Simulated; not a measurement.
The numbers below are computed, except where a source is named.
All-electron atom: U2+ in [Rn] 5f4 (the NIST ground configuration).

Level of theory: scalar-relativistic Kohn-Sham, r2SCAN, spin-unpolarised, spherical densities, finite nucleus; meta-GGA in the generalised Kohn-Sham scheme; Fermi nuclear charge, rms radius 5.8571 fm (a radial shooting solver on a logarithmic mesh with Libxc functionals).

Energy parts (Ry):
part                        energy
total                  -55928.1009
kinetic                 65685.8852
electron-nucleus      -141430.9912
Hartree                 20760.9781
exchange-correlation     -943.9728

Orbitals (lengths in bohr, moments of r in powers of bohr):
\begin{tabular}{lrrrr}
orbital & occ. & eigenvalue (Ry) & <1/r> & <r^2> \\ \hline
1s & 2 & -8530.242 & 122.6 & 0.0002620 \\
2s & 2 & -1598.240 & 28.91 & 0.003912 \\
2p & 6 & -1328.615 & 24.15 & 0.003497 \\
3s & 2 & -405.0962 & 10.67 & 0.02502 \\
3p & 6 & -329.9623 & 9.328 & 0.02684 \\
3d & 10 & -264.4164 & 8.645 & 0.02238 \\
4s & 2 & -104.3304 & 4.649 & 0.1156 \\
4p & 6 & -79.69516 & 4.097 & 0.1347 \\
4d & 10 & -54.70488 & 3.698 & 0.1473 \\
4f & 14 & -28.25823 & 3.351 & 0.1474 \\
5s & 2 & -23.73331 & 2.084 & 0.5006 \\
5p & 6 & -16.14959 & 1.801 & 0.6358 \\
5d & 10 & -8.05925 & 1.492 & 0.8933 \\
6s & 2 & -4.33836 & 0.8799 & 2.495 \\
6p & 6 & -2.54929 & 0.7009 & 3.776 \\
5f & 4 & -0.94663 & 0.8848 & 2.968 \\
\end{tabular}

The highest occupied level is 5f at -12.880 eV. For comparison, the ionisation energy in NIST's Atomic Spectra Database is 19.8 eV (measured). In exact Kohn-Sham theory the highest level is minus the ionisation energy, but local and semilocal functionals leave it too shallow, through self-interaction and a potential that decays too fast; potentials with the right tail come closer. The density falls to 0.001 e/bohr^3 at r = 3.83 bohr.

Beside tabulated values, note that spin-unpolarised runs miss the spin-polarisation part of the exchange energy of open shells, and scalar-relativistic runs lack spin-orbit coupling.

Cost: the run behind this took 0.21 s on one thread (processor not recorded).
